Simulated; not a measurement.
Reaction (redistribution): `CCB(C)O` + `[BH2][GeH2][OH]` → `BB(C)CC` + `[OH][GeH2][OH]`

Calculated with an electronic-structure code (gas phase, PBE0-D4/def2-TZVP geometries, no zero-point term in ΔE). CBS: MP2 limit from def2 TZ/QZ plus the TZ coupled-cluster correction, frozen cores. For Ge outer-core shells are correlated without core-valence functions, which leaves a few kJ/mol of doubt a bond. Scalar relativity is left out up to krypton. Each species was taken in one conformer, which may not be the lowest.

```json
{"species": "`CCB(C)O`", "CCSD(T)/CBS(def2) energy (Eh)": "-219.62144"}
{"species": "`[BH2][GeH2][OH]`", "CCSD(T)/CBS(def2) energy (Eh)": "-2179.06509"}
{"species": "`BB(C)CC`", "CCSD(T)/CBS(def2) energy (Eh)": "-169.73698"}
{"species": "`[OH][GeH2][OH]`", "CCSD(T)/CBS(def2) energy (Eh)": "-2228.90876"}
```

Question: Work out ΔE.

Answer: ΔE = (-169.73698) + (-2228.90876) − (-219.62144) − (-2179.06509) = 0.04079 Eh = +107.1 kJ/mol.

Largest T1 diagnostic among the species: 0.012.

Wall times of runs on species here: PBE0-D4/def2-TZVP vibrational analysis (3 runs), 27 s to 3.1 min each. They ran on 2 to 4 threads of Arm Neoverse V1 or Arm Neoverse V2 (where recorded). Some shared hosts; development build.
